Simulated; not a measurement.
Reactions of C$_{2}$H$_{8}$OSi (`CC(O)[SiH3]`).

Isolated molecules relaxed with PBE0-D4/def2-TZVP; ΔE leaves out vibrations. CCSD(T)/CBS is the MP2 limit (def2-TZVPP, def2-QZVPP) plus CCSD(T) − MP2 in def2-TZVPP, frozen cores. This one scheme is used for every species. Elements past krypton have def2 core potentials. For Ge, In, Sb, Sc outer-core shells are correlated without core-valence functions, which leaves a few kJ/mol of doubt a bond. Scalar relativity is left out up to krypton. One conformer a species, not always the lowest. Close contacts that the SMILES don't draw, and that count in the energies: S···Al 2.54 Å in `[AlH2][O]CS`; S···Al 2.50 Å in `[AlH2][O]CS[SiH3]`.

Order these by ΔE at CCSD(T)/CBS, lowest first. (Estimate.)
A. `CC(O)[SiH3]` + `[AlH2][O]CS` → `[AlH2][O]CS[SiH3]` + `CCO`
B. `CC(O)[SiH3]` + `N=[C](N)[GeH3]` → `N=[C]([SiH3])[GeH3]` + `CC(N)O`
C. `CC(O)[SiH3]` + `[NH2][SbH][SH]` → `[NH2][SbH][SiH3]` + `CC(O)S`
D. `CC(O)[SiH3]` + `[OH][Sc]([F])[F]` → `[F][Sc]([F])[O][SiH3]` + `CCO`
E. `CC(O)[SiH3]` + `F[SiH3]` → `CC([SiH3])[SiH2]F` + H₂O
F. `CC(O)[SiH3]` + `[OH][In]([Cl])[Cl]` → `[SiH3][O][In]([Cl])[Cl]` + `CCO`
G. `CC(O)[SiH3]` + `C#COC(C)F` → `CC(F)[SiH3]` + `C#COC(C)O`

D (-132.2 kJ/mol), F (-121.0 kJ/mol), E (-108.7 kJ/mol), A (-78.2 kJ/mol), G (-11.7 kJ/mol), B (+14.1 kJ/mol), C (+53.7 kJ/mol).

Largest T1 diagnostic: 0.017, for `[OH][Sc]([F])[F]`.

Wall-clock times of runs on species here (3 to 14 atoms): PBE0-D4/def2-TZVPP single point (20 runs), 0.2 to 6 s each; CCSD(T)/def2-TZVPP single point (20 runs), 0.3 s to 17 min each. They ran on 2 to 4 threads of various AMD EPYC, Arm Neoverse and Intel Xeon processors (where recorded). Some hosts were shared with other jobs. The program was a development build.
